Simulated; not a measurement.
A nudged elastic band was laid between two geometries of ClGe2H5 + FH (10 atoms, charge 0, multiplicity 1).

All numbers below come from RKS PBE0-D4/def2-mTZVP.

- movable images: 7
- climbing image: yes
- spring: 5.0 eV/Å²
- optimiser: quadratic models (default)
- start path: through a guess of the saddle point
- force threshold: 0.05 eV/Å
- iteration limit: 60
- end points: relaxed

Image 0:

```xyz
10
Properties=species:S:1:pos:R:3
Ge -0.420 -0.316 -0.004
H -0.842 -0.758 1.406
Cl 1.787 -0.303 0.076
Ge -1.202 1.880 -0.680
H -2.523 1.647 -1.439
H -1.457 2.759 0.546
H -0.170 2.504 -1.627
H -0.721 -1.433 -1.016
F 1.435 2.543 1.144
H 1.819 1.721 0.906
```

Image 8:

```xyz
10
Properties=species:S:1:pos:R:3
Ge 0.299 0.415 -0.534
H 0.130 -0.114 3.438
Cl 1.459 -0.172 -2.257
Ge -1.274 2.144 -1.164
H -2.277 1.548 -2.164
H -2.012 2.636 0.090
H -0.486 3.288 -1.812
H -0.185 -0.878 0.139
F 1.444 1.124 0.579
H 0.607 0.252 2.998
```

Which bonds break or form, and what moves?

Bonds broken: Ge1–H2, F9–H10. Bonds formed: Ge1–F9, H2–H10. ClGe2H5 + FH becomes ClFGe2H4 + H2.

What energy profile does the band end with?

The forces met the threshold. The highest image is number 4 of 0 to 8, 1.87 eV above the first end and 2.09 eV above the last; the last end lies 0.22 eV below the first. Neighbouring images differ by up to 1.7 eV, so the band resolves the path poorly. A vibrational analysis at the climbing image gives one clearly imaginary mode, 1083i cm⁻¹: a first-order saddle point. The orbitals stay closed-shell, which can raise the energy where a bond breaks towards radicals; this wasn't checked here.

| image | path coordinate (Å) | energy (eV) | Ge1–H2 (Å) | F9–H10 (Å) | Ge1–F9 (Å) |
| --- | --- | --- | --- | --- | --- |
| 0 | 0.00 | 0.00 | 1.54 | 0.94 | 3.60 |
| 1 | 1.27 | 0.02 | 1.53 | 0.94 | 3.34 |
| 2 | 2.53 | 0.11 | 1.53 | 0.93 | 3.36 |
| 3 | 3.80 | 0.51 | 1.57 | 0.94 | 3.08 |
| 4 | 5.06 | 1.87 | 1.83 | 1.12 | 2.08 |
| 5 | 6.00 | 0.16 | 2.48 | 1.86 | 1.77 |
| 6 | 6.93 | -0.21 | 3.26 | 2.50 | 1.75 |
| 7 | 7.87 | -0.22 | 3.86 | 2.75 | 1.75 |
| 8 | 8.80 | -0.22 | 4.01 | 2.70 | 1.75 |

What is the geometry of the highest image?


```xyz
10
Properties=species:S:1:pos:R:3
Ge 0.077 0.199 0.010
H -0.355 0.543 1.760
Cl 1.622 -0.138 -1.521
Ge -1.196 2.049 -0.902
H -2.041 1.511 -2.065
H -2.096 2.642 0.189
H -0.184 3.083 -1.406
H -0.441 -1.235 0.194
F 1.638 0.821 1.239
H 0.683 0.768 1.813
```

Time of the run: 12 min on 4 threads of Arm Neoverse V1, with other jobs on the host, peak memory 0.38 GiB.
